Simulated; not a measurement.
CH7BOSi can be A, `CB(O)[SiH3]`, or B, `OCB[SiH3]`.

Isolated molecules relaxed with PBE0-D4/def2-TZVP; ΔE leaves out vibrations. CBS: MP2 limit from def2 TZ/QZ plus the TZ coupled-cluster correction, frozen cores. Functionals use def2-TZVPP. B3LYP here is the variant with VWN-RPA as its local correlation; programs differ in this. Each species was taken in one conformer, which may not be the lowest.

(1) Which isomer does CCSD(T)/CBS put lower? Give the gap. (Best estimate.)

(2) Give E(B) − E(A) in kJ/mol with ωB97M-V, r2SCAN-D4, LDA (SPW92), B2PLYP, CCSD(T)/def2-TZVPP, B3LYP, PBE-D4. (Estimate.)

(3) Does the order hold for the free energy at 298.15 K (harmonic terms from PBE0-D4)? (An estimate is asked.)

Largest T1 diagnostic: 0.013.

## Answers

(1) The program gave: A, by 245.2 kJ/mol.

(2) The program gave: ωB97M-V 244.7, r2SCAN-D4 246.9, LDA (SPW92) 247.9, B2PLYP 246.2, CCSD(T)/def2-TZVPP 246.1, B3LYP 241.5, PBE-D4 241.9. None reverses the order clearly.

(3) The calculation gave: Yes: G(B) − G(A) = +238.7 kJ/mol, for one conformer each. Modes under 60 cm⁻¹, often nearly free rotors, make the harmonic entropy too high.

At CCSD(T), def2-SVP lies +12.8 kJ/mol from the extrapolated value and def2-TZVPP +0.9 kJ/mol. In def2-TZVPP, CCSD(T) changes the Hartree–Fock value by +11.7 kJ/mol (the triples alone add +2.3 kJ/mol) and MP2 changes it by +18.9 kJ/mol.

Wall-clock times of runs on species here (11 atoms): PBE-D4/def2-TZVPP single point (2 runs), 3.6 to 3.7 s each; r2SCAN-D4/def2-TZVPP single point (2 runs), 6 to 6.5 s each; wB97M-V/def2-TZVPP single point (2 runs), 16 to 17 s each; CCSD(T)/def2-TZVPP single point (2 runs), 4.9 to 8.7 min each. They ran on 2 threads of Arm Neoverse V1 or Intel Xeon Platinum 8259CL. The hosts were shared, and the program was a development build.
